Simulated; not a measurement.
Consider the redistribution: `[SiH3][CH2][AlH][CH2]Cl` + `O[SiH2]F` → `[AlH2][CH2]Cl` + `O[SiH](F)C[SiH3]`.

Program: an electronic-structure code. Geometries: PBE0-D4/def2-TZVP. ΔE: electronic, gas phase. CCSD(T)/CBS adds triple-zeta CCSD(T) − MP2 to the extrapolated MP2 energy (def2 sets, frozen cores). DFT in def2-TZVPP. One conformer a species, not always the lowest. Close contacts that the SMILES don't draw, and that count in the energies: Cl···Al 2.48 Å in `[SiH3][CH2][AlH][CH2]Cl`.

Q: Is it downhill or uphill in electronic energy at CCSD(T)/CBS, and by how much? (Estimate.)

A: the program gave: Uphill: ΔE = +4.8 kcal/mol.

Q: What do these levels give: r2SCAN-D4, ωB97X-V, ωB97M-V, B2PLYP, r2SCAN, PBE0, HF/def2-TZVPP, MP2/def2-TZVPP, SCS-MP2/def2-TZVPP, CCSD/def2-TZVPP, CCSD(T)/def2-TZVPP, HF/CBS(def2)? (Best estimate.)

A: The calculation gave: r2SCAN-D4 6.0, ωB97X-V 3.8, ωB97M-V 4.5, B2PLYP 4.6, r2SCAN 5.9, PBE0 4.5, HF/def2-TZVPP 2.1, MP2/def2-TZVPP 5.5, SCS-MP2/def2-TZVPP 4.9, CCSD/def2-TZVPP 4.3, CCSD(T)/def2-TZVPP 5.0, HF/CBS(def2) 2.1 kcal/mol.

Largest T1 diagnostic among the species: 0.011.

In def2-TZVPP, CCSD(T) changes the Hartree–Fock value by +2.9 kcal/mol (the triples alone add +0.8 kcal/mol) and MP2 changes it by +3.4 kcal/mol.

Wall-clock times of runs on species here (6 to 13 atoms): PBE0-D4/def2-TZVPP single point (4 runs), 1.4 to 5.5 s each on 2 to 4 threads; PBE0-D4/def2-TZVP vibrational analysis (2 runs), 38 to 61 s each on 2 threads. They ran on AMD EPYC 9R45 or Arm Neoverse V1 (where recorded). Some hosts were shared with other jobs. The program was a development build.
